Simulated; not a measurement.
Stepwise reaction of `C[Si](C)(C)F` with hydrogen fluoride, as a gas-phase model of exchange steps in deposition or etching. ΔE in kJ/mol; ΔG adds harmonic PBE0-D4 terms to CCSD(T)/CBS, at 1 bar.

Computed with an electronic-structure code on PBE0-D4/def2-TZVP structures; ΔE is electronic, products minus reactants. CCSD(T)/CBS adds triple-zeta CCSD(T) − MP2 to the extrapolated MP2 energy (def2 sets, frozen cores). This one scheme is used for every species. DFT in def2-TZVPP. B3LYP here is the variant with VWN-RPA as its local correlation; programs differ in this.

```csv
step,reaction,PBE-D4,B3LYP-D4,ωB97M-V,CCSD(T)/CBS,ΔG(400 K)
2,`C[Si](C)(F)F` + H–F → `C[Si](F)(F)F` + CH₄,-144.3,-157.3,-155.1,-153.5,-146.1
3,`C[Si](F)(F)F` + H–F → `F[Si](F)(F)F` + CH₄,-120.0,-133.4,-131.4,-132.5,-122.2
```

Problem. Give the row of step 1, `C[Si](C)(C)F` + H–F → `C[Si](C)(F)F` + CH₄. (Estimate.)

Solution. The calculation gave: 
```json
{"step": "1", "reaction": "`C[Si](C)(C)F` + H–F → `C[Si](C)(F)F` + CH₄", "PBE-D4": "-153.0", "B3LYP-D4": "-166.3", "ωB97M-V": "-163.3", "CCSD(T)/CBS": "-159.6", "ΔG(400 K)": "-155.7"}
```

Problem. By hand: ΔE of the 3 steps together at CCSD(T)/CBS.

Solution. (-159.6) + (-153.5) + (-132.5) = -445.6 kJ/mol, or -148.5 kJ/mol a step.

In ΔE each step is higher than the one before. All are downhill at CCSD(T)/CBS. ΔG lies between -155.7 and -122.2 kJ/mol a step. PBE-D4 differs from CCSD(T)/CBS by 6.6 to 12.5 kJ/mol a step. Isolated molecules leave out the surface, adducts and barriers. Largest T1 diagnostic: 0.011.

Wall times of runs on species here (2 to 14 atoms): PBE-D4/def2-TZVPP single point (6 runs), 0.2 to 2.6 s each; B3LYP-D4/def2-TZVPP single point (6 runs), 0.25 to 6 s each; PBE0-D4/def2-TZVP relaxation (6 runs), 0.76 to 19 s each; PBE0-D4/def2-TZVP vibrational analysis (6 runs), 1.2 s to 3.1 min each. They ran on 2 to 4 threads of AMD EPYC 7B13 or Arm Neoverse V2 (where recorded). Some hosts were shared, so the times are rough. The program was a development build.
